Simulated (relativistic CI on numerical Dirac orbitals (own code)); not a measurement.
Mt LXXXVIII: sensitivity of the levels to the model

Base calculation: Dirac-Coulomb-Breit CI, KLI orbitals optimised for each configuration, a model potential for QED, unscaled Slater integrals.

Configuration list (outside the closed core [Ne]): 3s2 3p6 3d4, 3s2 3p5 3d5, 3s2 3p4 3d6, 3s 3p6 3d5, 3p6 3d6, 3s 3p5 3d6, 3s2 3p6 3d3 4s, 3s2 3p6 3d3 4p, 3s2 3p4 3d5 4s, 3s2 3p6 3d3 4d, 3s2 3p5 3d4 4s, 3s2 3p6 3d3 4f, 3s2 3p4 3d5 4p, 3s2 3p6 3d2 4s2, 3s2 3p5 3d4 4p, 3s2 3p6 3d2 4s 4p, 3s2 3p6 3d2 4s 4d, 3s2 3p6 3d3 5s, 3s2 3p6 3d2 4p2, 3s2 3p5 3d3 4s2, 3s 3p6 3d4 4s, 3s2 3p6 3d3 5p, 3s2 3p6 3d2 4p 4d, 3s2 3p5 3d3 4s 4p, 3s2 3p6 3d3 5d, 3s2 3p6 3d3 5g, 3p6 3d5 4s. Levels of other configurations are missing.

Variants: (1) valence Slater integrals scaled by 0.9; (2) only the first 3 configurations. Shifts of the energy above 3s2 3p6 3d4 3P_0, in eV, for the lowest level and the first level of each name with at least 55 % of one term (blank where a level changes its place among those of its configuration and J or its character, or is not in the variant):

| Level | Base | Δ(1) | Δ(2) |
| --- | --- | --- | --- |
| 3s2 3p6 3d4 3P_0 | 0.00 | 0.00 | 0.00 |
| 3s2 3p6 3d4 5D_2 | 873.06 | +1.36 | -0.65 |
| 3s2 3p6 3d4 5D_0 | 875.48 | +1.39 | -0.45 |
| 3s2 3p6 3d4 3H_5 | 883.46 | -0.47 | -0.77 |
| 3s2 3p6 3d4 1I_6 | 885.73 | -1.12 | -0.90 |
| 3s2 3p6 3d4 3F_4 | 934.97 | -5.03 | -0.42 |
| 3s2 3p6 3d4 1S_0 | 993.08 | -9.81 | -0.05 |
| 3s2 3p6 3d4 3H_6 | 1330.98 | -0.94 | -1.06 |
| 3s2 3p6 3d4 3G_5 | 1332.52 | -0.72 | -0.83 |
| 3s2 3p6 3d4 3P_1 | 1380.21 | -4.42 | -0.43 |
| 3s2 3p5 3d5 3P°_0 | 1454.24 | -2.31 | -0.15 |

At this charge energies of transitions that change n are usually good to better than 1 %, and those within a shell (Δn = 0) to a few per cent.

Ionisation energy from the two ground configurations alone: base 13201.2 eV. The NIST ASD value (theoretical) is 13200 eV.

LS names give the leading component of a level, which can be under half, so a name can repeat, a term be missing and a line seem to break the LS rules.

Timing: 3 timed runs behind this took 0.59 to 25 s of wall time each, on one thread (processor not recorded).
